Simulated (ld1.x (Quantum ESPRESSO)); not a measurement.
Sr: RRKJ pseudisation with LDA (PZ), scalar-relativistic reference atom.

* Element: Sr (Z = 38)
* Generator: ld1.x (Quantum ESPRESSO) 7.5
* Type: norm-conserving RRKJ (Kleinman–Bylander form)
* Functional: LDA (PZ)
* Relativity: scalar-relativistic
* Frozen core: [Kr]
* Valence charge: 2
* Reference configuration: 4d0 5s2 5p0
* Partial waves: 5s (bound): rc 3.25 bohr; 5p (bound, empty): rc 3.50 bohr; 4d (bound, empty): rc 2.25 bohr
* Local potential: all-electron potential smoothed inside 2.90 bohr (lloc = -1)
* Core correction: Bessel-smoothed model core, default radius (core density twice the valence density)
* rho0: 0.02

All-electron outer shells of the reference configuration (LDA (PZ), scalar-relativistic, ld1.x):

```tsv
shell	level (eV)	outermost node (bohr)	outermost maximum (bohr)
4s	-40.91	0.59	1.19
4p	-22.85	0.61	1.32
5s	-3.64	1.65	3.62
4d	-1.41	0.65	2.14
5p	-1.32	1.96	4.83
```

**Question.** Does this generation succeed?

**Answer.** No. ld1.x (Quantum ESPRESSO) 7.5 stopped with "compute_chi: n is too large": the Bessel-function wave could not be built (negative determinant in compute_phi), and the routine for χ then failed on it.

Time and hardware: the run behind this lasted 0.11 s of wall time on one thread (processor not recorded).
